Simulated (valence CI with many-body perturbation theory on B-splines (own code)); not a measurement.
From CI to CI+MBPT in Ts¹⁰³⁺

Calculated by configuration interaction combined with many-body perturbation theory (CI+MBPT): four valence electrons over a frozen Dirac-Fock core [Ne], a basis of 11 s, 11 p, 9 d, 7 f, 5 g, 2 h, 1 i functions for each j, with the one-electron correlation potential Σ1 (screened to all orders), the two-electron term Σ2, the three-electron term Σ3, Breit, model QED; selected single and double excitations, second order for the rest (own B-spline code, finite nucleus).

No measured spectrum was set against this ion. As an estimate, large intervals hold to a few tenths of a per cent, small ones and those within an open d or f shell to about a per cent. The start configuration was taken from a lighter ion of the sequence.

Each rung adds one term. CI alone is the Dirac-Coulomb CI over the frozen core; QED comes last and gives the full result, which names the levels. Energies are above (3s^2 3p1/2^2) J=0 on the same rung, in × 10³ cm⁻¹.

Levels are named by their leading jj configuration (3d3/2^4 stands for four electrons in 3d with j = 3/2), which in mixed levels can hold well under half, so a name can repeat and another be missing. Letters in brackets count levels of one name in rising energy.

| Level | CI alone | + Σ1 | + Σ2 | + Σ3 | + Breit | Full |
| --- | --- | --- | --- | --- | --- | --- |
| (3s^2 3p1/2 3p3/2) J=1 | 31540 | 31548 | 31553 | 31553 | 31192 | 31185 |
| (3s^2 3p1/2 3p3/2) J=2 | 31661 | 31668 | 31673 | 31673 | 31294 | 31286 |
| (3s 3p1/2^2 3p3/2) J=2 | 34175 | 34178 | 34182 | 34182 | 34024 | 33851 |
| (3s 3p1/2^2 3p3/2) J=1 | 34518 | 34521 | 34523 | 34522 | 34337 | 34186 |
| (3s^2 3p1/2 3d3/2) J=2 | 34801 | 34805 | 34808 | 34806 | 34431 | 34356 |
| (3s^2 3p1/2 3d3/2) J=1 | 35555 | 35559 | 35554 | 35551 | 35240 | 35143 |
| (3s 3p1/2^2 3d3/2) J=1 | 37478 | 37477 | 37478 | 37476 | 37351 | 37110 |
| (3s 3p1/2^2 3d3/2) J=2 | 37618 | 37617 | 37617 | 37615 | 37472 | 37232 |
| (3s^2 3p1/2 3d5/2) J=2 | 40526 | 40534 | 40535 | 40532 | 40087 | 40025 |
| (3s^2 3p1/2 3d5/2) J=3 | 40601 | 40609 | 40610 | 40607 | 40132 | 40070 |
| (3s 3p1/2^2 3d5/2) J=3 | 43176 | 43179 | 43177 | 43175 | 42931 | 42700 |
| (3s 3p1/2^2 3d5/2) J=2 | 43396 | 43399 | 43397 | 43394 | 43167 | 42937 |
| (3s^2 3p3/2^2) J=2 | 63357 | 63372 | 63382 | 63381 | 62669 | 62652 |
| (3s^2 3p3/2^2) J=0 | 63630 | 63646 | 63655 | 63654 | 62965 | 62947 |
| (3s 3p1/2 3p3/2^2) J=2 [a] | 65534 | 65544 | 65555 | 65555 | 65046 | 64867 |
| (3s 3p1/2 3p3/2^2) J=3 | 65858 | 65869 | 65878 | 65878 | 65330 | 65150 |
| (3s 3p1/2 3p3/2^2) J=0 | 65932 | 65943 | 65953 | 65953 | 65444 | 65278 |
| (3s 3p1/2 3p3/2^2) J=2 [b] | 66190 | 66200 | 66207 | 66207 | 65631 | 65480 |
| (3s 3p1/2 3p3/2^2) J=1 [a] | 66212 | 66222 | 66230 | 66229 | 65681 | 65522 |
| (3s 3p1/2 3p3/2^2) J=1 [b] | 66379 | 66389 | 66394 | 66393 | 65890 | 65707 |
| (3s^2 3p3/2 3d3/2) J=3 | 66951 | 66962 | 66967 | 66964 | 66236 | 66150 |
| (3s^2 3p3/2 3d3/2) J=2 | 67061 | 67072 | 67072 | 67070 | 66420 | 66300 |
| (3s^2 3p3/2 3d3/2) J=1 | 67064 | 67075 | 67077 | 67074 | 66412 | 66304 |
| (3s^2 3p3/2 3d3/2) J=0 | 67062 | 67073 | 67076 | 67074 | 66418 | 66317 |
| (3s 3p1/2 3p3/2 3d3/2) J=2 [a] | 68578 | 68584 | 68593 | 68593 | 68126 | 67868 |
| (3s 3p1/2 3p3/2 3d3/2) J=0 [a] | 68650 | 68657 | 68666 | 68666 | 68202 | 67951 |
| (3s 3p1/2 3p3/2 3d3/2) J=1 [a] | 68704 | 68710 | 68719 | 68718 | 68228 | 67980 |
| (3s 3p1/2 3p3/2 3d3/2) J=3 [a] | 68822 | 68829 | 68837 | 68836 | 68308 | 68060 |
| (3p1/2^2 3p3/2^2) J=2 | 68949 | 68956 | 68959 | 68959 | 68564 | 68261 |
| (3s 3p1/2 3p3/2 3d3/2) J=4 | 69112 | 69119 | 69126 | 69124 | 68559 | 68311 |
| (3p1/2^2 3p3/2^2) J=0 | 69143 | 69149 | 69152 | 69152 | 68801 | 68493 |

**Question.** How does the ionisation energy move along the ladder, and which term matters most?

**Answer.** CI alone 22026, + Σ1 22028, + Σ2 22029, + Σ3 22028, + Breit 21960, + QED 21952 eV. The largest step is Breit, -68 eV.

The calculation behind this took 3.1 min (wall time) on one thread of Arm Neoverse V2. The host was shared with other jobs, which can slow a run.
